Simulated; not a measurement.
Input (CCSD(T)/cc-pV5Z):

Input:
```yaml
crystal:
  periodic: [false, false, false]
  atoms:
    - {symbol: O, position_ang: [-0.00000000, -0.00000000, -0.51622979]}
    - {symbol: O, position_ang: [0.00000000, 0.00000000, 0.51622979]}
basis:
  gaussian:
    orbitals: cc-pV5Z
total_charge: 2
magnetization: {spin_polarized: false}
correlation: {method: ccsd_t, electrons: outside_noble_gas}
```

Output:

```
Functional definition: HF
integrals: 0.63 GiB planned
1211 factors; integrals over basis functions are off by at most 8.8e-4 eV
mean field: 0.49 GiB planned
mean field evaluation 1: about -4036.5408 eV, gradient 1.9e1 eV
mean field evaluation 2: about -4036.5423 eV, gradient 1.9e1 eV
mean field evaluation 4: about -4036.9660 eV, gradient 7.4e-1 eV
mean field evaluation 8: about -4036.9675 eV, gradient 2.4e-5 eV
mean field evaluation 16: about -4036.9675 eV, gradient 8.4e-7 eV
mean field -4036.96754301 eV, -148.3558208506 hartree, gradient 8.4e-7 eV, S^2 0.000000; 0 other end points of the search recorded, 0 dependent functions left out; unrestricted orbitals would lower it
2 core orbitals not correlated
reference -4036.96754301 eV, -148.3558208506 hartree; 5, 5 occupied and 175, 175 virtual orbitals, 1211 factors
second order -14.05301493 eV of doubles, -0.00000000 eV of singles
coupled cluster: 1.07 GiB planned
cycle   1  -12.29997431 eV  change     1.8e0 eV  update   1.2e-1
cycle   2  -13.02299121 eV  change   -7.2e-1 eV  update   4.3e-2
cycle   3  -13.12696380 eV  change   -1.0e-1 eV  update   1.2e-2
cycle   4  -13.14934690 eV  change   -2.2e-2 eV  update   3.4e-3
cycle   5  -13.15195828 eV  change   -2.6e-3 eV  update   6.8e-4
cycle   6  -13.15162941 eV  change    3.3e-4 eV  update   1.7e-4
cycle   7  -13.15197799 eV  change   -3.5e-4 eV  update   4.0e-5
cycle   8  -13.15196453 eV  change    1.3e-5 eV  update   7.2e-6
cycle   9  -13.15194878 eV  change    1.6e-5 eV  update   1.4e-6
cycle  10  -13.15195169 eV  change   -2.9e-6 eV  update   3.0e-7
perturbative correction -0.67726399 eV, -0.0248889924 hartree
Total energy: -4050.79675869 eV, -148.8640351532 hartree
```
